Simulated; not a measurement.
The numbers below are computed, except where a source is named.
Minus the highest occupied eigenvalue as an estimate of the ionisation energy, Po80+ to Po83+. The LB94 potential has the -1/r tail that LDA and GGA lack but no energy functional. Code: a radial shooting solver on a logarithmic mesh with Libxc functionals. Model: non-relativistic Kohn-Sham, LB94 model potential, spin-polarised, spherical densities, point nucleus; open shells are filled with parallel spins first (spin-orbit coupling, left out, can overturn this in heavy ions); relativity is left out, which matters for an element this heavy.

species,configuration,HOMO,-e(HOMO) (eV),<r> (bohr),"IE, NIST (eV)",kind
Po80+,[He] 2s2,2s,22743,0.0728,25990,theory
Po81+,[He] 2s1,2s up,23079,0.0725,26390.4,theory
Po82+,[He],1s,94382,0.0179,105064.3,theory
Po83+,1s1,1s up,95802,0.0179,106983.4,theory

Reference values: NIST Atomic Spectra Database (exp. = measured, semi-emp. = semi-empirical, theory = theoretical value adopted there). Relativity is left out here, which matters for elements this heavy. For the highly charged ions the gap to NIST does not measure LB94 alone. Relativity, which these runs lack, binds the s electron of Po83+ more strongly by about 11000 eV (Dirac minus Schroedinger energy of a one-electron ion with the same level; inner penetration adds to it), while NIST minus -e(HOMO) is 11181.6 eV.

Run times: 4 timed runs behind this needed 0.02 to 0.03 s of wall time each, on one thread (processor not recorded).
